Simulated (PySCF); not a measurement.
Method: PySCF with PBE0-D3(BJ)/def2-TZVP.

```python
import json, numpy as np
from pyscf import gto, dft
from fastk import lowrank_exchange
atoms = """
C     -0.723025    -1.063230    -0.864093
C      0.053946    -0.179589    -0.231473
C     -0.411638     1.195522     0.122753
N      1.380413    -0.420919     0.097337
H     -1.724314    -0.794146    -1.168367
H     -0.370703    -2.057973    -1.112437
H     -0.364350     1.354400     1.205750
H     -1.438838     1.355562    -0.199887
H      0.227388     1.949691    -0.345547
H      1.709334     0.048588     0.925861
H      1.661785    -1.387907     0.068864
"""
def scf(charge, spin, dm0=None):
    mol = gto.M(atom=atoms, basis='def2-tzvp', ecp={}, charge=charge, spin=spin, verbose=4, max_memory=1680)
    mf = dft.KS(mol, xc='pbe0').density_fit(auxbasis="def2-universal-jkfit")
    mf.disp = 'd3bj'
    mf.grids.level = 3
    mf.conv_tol = 1e-8
    mf.max_cycle = 60
    mf.kernel(dm0)
    if not mf.converged:
        mf = mf.newton().run(mf.mo_coeff, mf.mo_occ).undo_soscf()
    return mf
mf = scf(0, 0)
lowrank_exchange(mf)  # same exchange matrices as the stock routine, built faster for response steps
e, occ = np.ravel(mf.mo_energy), np.ravel(mf.mo_occ)
ev = 27.211386245988
occupied, empty = np.sort(e[occ > 0]) * ev, np.sort(e[occ == 0]) * ev
print("highest occupied levels (eV):", np.round(occupied[-6:], 3))
print("lowest empty levels (eV):", np.round(empty[:6], 3))
res = dict(converged=bool(mf.converged), energy=mf.e_tot, dispersion=float(mf.get_dispersion()) if mf.do_disp() else 0.0, nlc=bool(mf.do_nlc()), nao=mf.mol.nao, cycles=mf.cycles,
           occupied=occupied[-8:].tolist(), empty=empty[:8].tolist(), dipole=mf.dip_moment().tolist(), s2=float(mf.spin_square()[0]),
           mulliken=mf.mulliken_pop(verbose=3)[1].tolist(), meta_lowdin=mf.mulliken_meta(verbose=3)[1].tolist())
mf.grids = dft.gen_grid.Grids(mf.mol).set(level=1).build()  # coarser grid for the response steps
res["stable_to_uks"] = bool(mf.stability(internal=False, external=True, return_status=True)[3])
json.dump(res, open("result.json", "w"))
```

Output (fastk is a local helper that only speeds up exchange builds; the second block of atomic charges is the meta-Löwdin one):

```
nuclear repulsion = 121.756470225036
number of shells = 72
number of NR pGTOs = 240
number of NR cGTOs = 166
basis = def2-tzvp
ecp = {}

******** <class 'pyscf.df.df_jk.DFRKS'> ********
method = DFRKS
initial guess = minao
damping factor = 0
level_shift factor = 0
DIIS = <class 'pyscf.scf.diis.CDIIS'>
diis_start_cycle = 1
diis_space = 8
diis_damp = 0
SCF conv_tol = 1e-08
SCF conv_tol_grad = None
SCF max_cycles = 60
direct_scf = False
XC library pyscf.dft.libxc version 7.1.2
    S. Lehtola, C. Steigemann, M. J. T. Oliveira, and M. A. L. Marques,  SoftwareX 7, 1–5 (2018)
XC functionals = pbe0
    C. Adamo and V. Barone,  J. Chem. Phys. 110, 6158 (1999)
    M. Ernzerhof and G. E. Scuseria,  J. Chem. Phys. 110, 5029 (1999)
radial grids:
    Treutler-Ahlrichs [JCP 102, 346 (1995); DOI:10.1063/1.469408] (M4) radial grids

becke partition: Becke, JCP 88, 2547 (1988); DOI:10.1063/1.454033
grids dens level: 3
symmetrized grids: False
small_rho_cutoff = 0
Initial guess from minao.
tot grids = 124912
******** <class 'pyscf.df.df.DF'> ********
auxbasis = def2-universal-jkfit
Calc dispersion correction with DFTD3.
Parameters: xc=pbe0, version=d3bj, atm=False
init E= -173.444126969396
  HOMO = -0.26063061839001  LUMO = -0.0398748311952346  gap/eV = 6.00707
cycle= 1 E= -173.077844212602  delta_E= 0.366  |g|= 0.44  |ddm|= 2.28
  HOMO = -0.146889849393382  LUMO = 0.0437738026536252  gap/eV = 5.18822
cycle= 2 E= -173.067689432542  delta_E= 0.0102  |g|= 0.488  |ddm|= 0.918
  HOMO = -0.216865708797322  LUMO = 0.0334601157452546  gap/eV = 6.81171
cycle= 3 E= -173.127207321398  delta_E= -0.0595  |g|= 0.0508  |ddm|= 0.528
  HOMO = -0.21761390682817  LUMO = 0.0319602152688499  gap/eV = 6.79126
cycle= 4 E= -173.127511587297  delta_E= -0.000304  |g|= 0.0381  |ddm|= 0.0607
  HOMO = -0.21656018261455  LUMO = 0.033503967442804  gap/eV = 6.80459
cycle= 5 E= -173.127870765153  delta_E= -0.000359  |g|= 0.00451  |ddm|= 0.0266
  HOMO = -0.216912752360649  LUMO = 0.0333807596636003  gap/eV = 6.81083
cycle= 6 E= -173.127874546654  delta_E= -3.78e-06  |g|= 0.00186  |ddm|= 0.00453
  HOMO = -0.216887626858551  LUMO = 0.0333716103568775  gap/eV = 6.80990
cycle= 7 E= -173.127875273095  delta_E= -7.26e-07  |g|= 0.000275  |ddm|= 0.00132
  HOMO = -0.216862575991883  LUMO = 0.0333878357313699  gap/eV = 6.80966
cycle= 8 E= -173.127875287487  delta_E= -1.44e-08  |g|= 0.000132  |ddm|= 0.0003
  HOMO = -0.216872044845964  LUMO = 0.0333844328894546  gap/eV = 6.80983
cycle= 9 E= -173.127875291409  delta_E= -3.92e-09  |g|= 1.72e-05  |ddm|= 8.92e-05
  HOMO = -0.216871418914366  LUMO = 0.033385559941425  gap/eV = 6.80984
Extra cycle  E= -173.12787529133  delta_E= 7.87e-11  |g|= 2.52e-05  |ddm|= 3.75e-05
converged SCF energy = -173.12787529133
highest occupied levels (eV): [-11.938 -11.163 -10.848  -9.987  -9.103  -5.901]
lowest empty levels (eV): [0.908 1.257 2.24  2.622 2.891 3.515]
Calc dispersion correction with DFTD3.
Parameters: xc=pbe0, version=d3bj, atm=False
Dipole moment(X, Y, Z, Debye):  0.73683,  0.18092,  1.37828
 ** Mulliken atomic charges  **
charge of    0C =     -0.38422
charge of    1C =      0.16407
charge of    2C =     -0.38743
charge of    3N =     -0.46036
charge of    4H =      0.11867
charge of    5H =      0.10397
charge of    6H =      0.12150
charge of    7H =      0.12775
charge of    8H =      0.13676
charge of    9H =      0.22983
charge of   10H =      0.22948
 ** Mulliken atomic charges  **
charge of    0C =     -0.39599
charge of    1C =      0.14246
charge of    2C =     -0.35637
charge of    3N =     -0.46129
charge of    4H =      0.11995
charge of    5H =      0.11008
charge of    6H =      0.11721
charge of    7H =      0.12840
charge of    8H =      0.12648
charge of    9H =      0.23339
charge of   10H =      0.23569
tot grids = 37968
rhf_real2complex: lowest eigs of H = [0.19152882 0.20806542 0.24986217]
<class 'pyscf.df.df_jk.DFRKS'> wavefunction is stable in the real -> complex stability analysis
rhf_external: lowest eigs of H = [0.09654702 0.19358342 0.23940729]
<class 'pyscf.df.df_jk.DFRKS'> wavefunction is stable in the RHF/RKS -> UHF/UKS stability analysis
```

Cost: very roughly 40 core-seconds.
